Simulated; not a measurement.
The numbers below are computed, except where a source is named.
Dispersion coefficients C6 (hartree bohr^6) between ground-configuration atoms and ions, from the Casimir-Polder integral (3/pi) of alpha_A(iw) alpha_B(iw). Code: a radial shooting solver on a logarithmic mesh with Libxc functionals. Model: scalar-relativistic Kohn-Sham, LB94 model potential, spin-polarised, spherical densities, finite nucleus; open shells are filled with parallel spins first (spin-orbit coupling, left out, can overturn this in heavy ions); Fermi nuclear charge, rms radius of each element as measured or else 0.836 A^(1/3) + 0.57 fm. Response by self-consistent Sternheimer equations with the Hartree and adiabatic LDA kernel, the relativistic mass of each level held fixed and spin-orbit coupling left out. For heavy and open-shell atoms this level of theory can miss by tens of per cent.

| C6 | Os+ | Tc | Sm2+ | Pd | Cf | O3+ | Mn | P3+ |
|---|---|---|---|---|---|---|---|---|
| Os+ | 190.2 |  |  |  |  |  |  |  |
| Tc | 333.9 | 639.7 |  |  |  |  |  |  |
| Sm2+ | 98.13 | 159.0 | 54.89 |  |  |  |  |  |
| Pd | 168.3 | 293.8 | 87.49 | 149.0 |  |  |  |  |
| Cf | 435.5 | 847.9 | 205.6 | 383.2 | 1130 |  |  |  |
| O3+ | 14.83 | 24.14 | 8.216 | 13.20 | 31.17 | 1.233 |  |  |
| Mn | 275.9 | 540.3 | 128.5 | 242.4 | 719.1 | 19.54 | 458.7 |  |
| P3+ | 52.97 | 92.81 | 27.07 | 46.80 | 120.5 | 4.106 | 76.59 | 14.88 |

Static polarisabilities (bohr^3): Os+ ([Xe] 4f14 5d6 6s1) 23.67, Tc ([Kr] 4d5 5s2) 61.00, Sm2+ ([Xe] 4f6) 9.272, Pd ([Kr] 4d10) 20.94, Cf ([Rn] 5f10 7s2) 87.44, O3+ ([He] 2s2 2p1) 1.362, Mn ([Ar] 3d5 4s2) 54.60, P3+ ([Ne] 3s2) 6.185. The combination rule 2 Ca Cb / ((alpha_b/alpha_a) Ca + (alpha_a/alpha_b) Cb) gives 14.49 for Os+-O3+, against 14.83 from the integral.

Timing: 8 timed runs behind this took 0.43 to 5.3 s of wall time each (median 3.1 s), on one thread (processor not recorded).
